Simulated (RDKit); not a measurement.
Relaxed torsion scan: SMILES C[Si](C)([SiH2][SiH2]S)C (C3H14SSi3). Scanned: dihedral Si2–Si5–Si6–S7 and dihedral Si5–Si6–S7–H21; all other coordinates were relaxed at GFN2-xTB. GFN2-xTB can order the conformers of Si and Ge chains otherwise than DFT does. Points at φ and −φ are mirror images. Heavy atoms are numbered in the order of the SMILES C[Si](C)(C)[SiH2][SiH2]S, hydrogens after them in the order of the atoms that carry them; the mirror image has the same energies with the sign of each dihedral reversed.

Calculation: RDKit with MMFF94 // GFN2-xTB.

Energy in kcal/mol above the lowest grid point; x is the dihedral Si2–Si5–Si6–S7 (°), y the dihedral Si5–Si6–S7–H21 (°).

```
|353279723530|
|475489834641|
|697699945863|
|697699845753|
|586699834642|
|587999956753|
|687999997864|
|576599997853|
|464389966852|
|575489967963|
|685499967963|
|464389845741|
```
Scale: ten equal steps from 0.0 (start of '0') to 2.5 (end of '9'), in the order '0123456789'; x runs from -150 to 180, y from -150 (bottom) to 180 (top).

Values above 2.5 kcal/mol are shown as the top step.

Problem. List the wells on the grid and the pass between the two lowest.

Solution. The seven points that lie below all their neighbours on the grid: x = 180, y = 180 (0.0 kcal/mol); x = 180, y = -60 (0.6 kcal/mol); x = 180, y = 60 (0.6 kcal/mol); x = -60, y = 180 (0.7 kcal/mol); x = 60, y = 180 (0.7 kcal/mol); x = -60, y = -60 (1.0 kcal/mol); x = 60, y = 60 (1.0 kcal/mol). The lowest path on the grid from the first to the second passes x = 180, y = -120 at 0.9 kcal/mol.

MMFF94 has few fitted parameters for silicon.
